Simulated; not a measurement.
`C[O][In]([F])[Cl]` + `O=C/C=C\O` → `[F][In-]1([Cl])[O]C=CC=[O+]1` + CH₃OH  (ligand exchange at the In–O bond)

Gas-phase electronic energies from the program, PBE0-D4/def2-TZVP geometries. CBS: MP2 limit from def2 TZ/QZ plus the TZ coupled-cluster correction, frozen cores. This one scheme is used for every species. DFT in def2-TZVPP. B3LYP here is the variant with VWN-RPA as its local correlation; programs differ in this. HSE06 is defined as in plane-wave codes. Elements past krypton have def2 core potentials. For In outer-core shells are correlated without core-valence functions, which leaves a few kJ/mol of doubt a bond. Each species was taken in one conformer, which may not be the lowest.

```csv
level,ΔE (kcal/mol),difference from CCSD(T)/CBS
LDA (SPW92),-22.0,7.4
PBE-D4,-22.7,6.7
revPBE-D4,-22.9,6.5
BLYP-D4,-23.5,5.9
r2SCAN-D4,-26.8,2.6
PBE0-D4,-26.9,2.5
B3LYP-D4,-27.0,2.4
r2SCANh-D4,-27.9,1.5
r2SCAN0-D4,-29.4,0.0
HSE06-D4,-26.8,2.6
BHLYP-D4,-31.9,-2.5
CAM-B3LYP-D4,-27.9,1.5
ωB97X-V,-28.3,1.1
ωB97M-V,-28.1,1.3
B2PLYP,-26.7,2.7
PBE-QIDH,-28.8,0.6
PBE,-21.5,7.9
revPBE,-20.9,8.5
BLYP,-21.2,8.2
r2SCAN,-26.4,3.0
PBE0,-25.8,3.6
B3LYP,-25.0,4.4
r2SCANh,-27.5,1.9
HSE06,-25.7,3.7
BHLYP,-29.9,-0.5
CAM-B3LYP,-26.7,2.7
LC-ωPBE,-26.8,2.6
RPA@PBE/def2-TZVPP,-28.3,1.1
MP2/def2-SVP,-30.1,-0.7
CCSD/def2-SVP,-31.4,-2.0
CCSD(T)/def2-SVP,-30.7,-1.3
HF/def2-TZVPP,-35.6,-6.2
SCS-MP2/def2-TZVPP,-28.3,1.1
CCSD/def2-TZVPP,-29.6,-0.2
CCSD(T)/def2-TZVPP,-28.6,0.8
MP2/def2-QZVPP,-28.3,1.1
SCS-MP2/def2-QZVPP,-28.8,0.6
HF/CBS(def2),-35.5,-6.1
MP2/CBS(def2),-28.7,0.7
CCSD/CBS(def2),-30.4,-1.0
CCSD(T)/CBS,-29.4,0
```

Largest T1 diagnostic among the species: 0.018.

Leaving LDA and LC-ωPBE aside and taking each functional with its dispersion term where it has one, the values spread over 9.2 kcal/mol, from BHLYP-D4 to PBE-D4. At CCSD(T), def2-SVP lies −1.3 kcal/mol from the extrapolated value and def2-TZVPP +0.8 kcal/mol.

CCSD(T)/CBS has its own doubt, a few kJ/mol and more with outer-core shells, so smaller differences from it don't rank the levels.

Wall-clock times of runs on species here (6 to 11 atoms): revPBE-D4/def2-TZVPP single point (4 runs), 1.1 to 9.5 s each on 2 to 4 threads, plus one NVIDIA H100 GPU for one of the runs; PBE0-D4/def2-TZVP vibrational analysis (4 runs), 29 s to 2.3 min each on 2 to 4 threads, plus one NVIDIA H100 GPU for one of the runs. They ran on AMD EPYC 7R13 or Arm Neoverse V1 (where recorded). Some hosts and some GPUs were shared with other jobs. The program was a development build.
